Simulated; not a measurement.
Which is lower?

Two isomers of C$_{2}$H$_{4}$AlCl, singlet, relaxed at PBE0-D4/def2-TZVP (vibrations not checked).

A:

Al1  (-0.140, 1.534, -0.215)
C2  (0.349, -0.321, -0.467)
C3  (-0.063, -1.198, 0.444)
Cl4  (0.269, -2.894, 0.398)
H5  (0.307, 2.647, -1.250)
H6  (-1.005, 1.873, 1.071)
H7  (0.937, -0.702, -1.299)
H8  (-0.654, -0.939, 1.316)
(Å)

B:

Cl1  (0.043, -1.046, 3.150)
Al2  (0.016, -0.391, 1.177)
C3  (0.253, 0.873, -0.204)
C4  (-0.266, -0.580, -0.679)
H5  (1.234, 1.144, -0.593)
H6  (-0.453, 1.680, -0.392)
H7  (0.429, -1.109, -1.330)
H8  (-1.257, -0.572, -1.129)
(Å)

Program: an electronic-structure code. Basis: def2-TZVPP. Cores are frozen in the correlated methods. B3LYP uses VWN-RPA correlation.

Q: Which structure is lower at CCSD(T), and by how much? (To be estimated.)

A: Computed: B, by 28.28 kcal/mol (electronic energy, against the other). By their contacts, A is C₂H₄AlCl ([AlH2][CH][CH][Cl]) and B is C₂H₄AlCl ([Cl][Al]1[CH2][CH2]1).

All methods give the same order:

| method | E(B) − E(A) (kcal/mol) |
| --- | --- |
| PBE-D4 | -28.42 |
| r2SCAN-D4 | -30.33 |
| PBE0-D4 | -30.47 |
| B3LYP-D4 | -25.54 |
| wB97M-V | -29.46 |
| HF | -23.52 |
| MP2 | -30.73 |
| CCSD | -28.61 |
| CCSD(T) | -28.28 |

No T1 diagnostic of these runs exceeds 0.012.

Labels in which every atom is bracketed show which atoms are joined, not bond orders.

Timing: 12 timed runs behind this (inputs of 8 atoms) needed 2.2 to 74 s of wall time each (median 4.3 s), on 2 threads of Arm Neoverse V1 or Arm Neoverse V2. For example: PBE-D4/def2-TZVPP (2 runs), 2.2 to 2.6 s each; CCSD(T)/def2-TZVPP (2 runs), 54 to 74 s each. The times give a sense of scale, and aren't a controlled comparison. The hosts were shared with other jobs. The program was a development build.
